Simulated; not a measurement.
Input:
A basis named .json is the Basis Set Exchange file of that set.

Input:
```yaml
crystal:
  periodic: [false, false, false]
  atoms:
    - {symbol: C, position_ang: [-3.30949997, -0.61996611, -0.09568252]}
    - {symbol: C, position_ang: [-1.96820462, -0.98462743, 0.53392609]}
    - {symbol: C, position_ang: [-0.77968900, -0.39839265, -0.22270060]}
    - {symbol: C, position_ang: [0.57309986, -0.76601871, 0.41796011]}
    - {symbol: C, position_ang: [1.75032770, -0.20393273, -0.28294051]}
    - {symbol: Cl, position_ang: [2.07899497, 1.47966671, -0.16100393]}
    - {symbol: H, position_ang: [-3.37410820, -0.98655032, -1.12290174]}
    - {symbol: H, position_ang: [-3.44851066, 0.46329708, -0.12268129]}
    - {symbol: H, position_ang: [-4.14261336, -1.04901015, 0.46392960]}
    - {symbol: H, position_ang: [-1.86746573, -2.07404980, 0.57819640]}
    - {symbol: H, position_ang: [-1.94169726, -0.63400999, 1.57069154]}
    - {symbol: H, position_ang: [-0.86666203, 0.69090843, -0.26097502]}
    - {symbol: H, position_ang: [-0.79238774, -0.74802533, -1.25968833]}
    - {symbol: H, position_ang: [0.67737045, -1.85552386, 0.43403932]}
    - {symbol: H, position_ang: [0.57031869, -0.42964677, 1.46015058]}
    - {symbol: H, position_ang: [2.24663767, -0.69409759, -1.10706952]}
basis:
  gaussian:
    orbitals: cc-pV_T+d_Z.json
magnetization: {spin_polarized: true, initial_magnetization: 1}
correlation: {method: ccsd_t, electrons: outside_noble_gas}
```

Question: Which total energy does the run end on?

Answer: -655.86537 Eh (CCSD(T)/cc-pV(T+d)Z). The basis has 329 functions.

It need not be the lowest isomer of its formula.
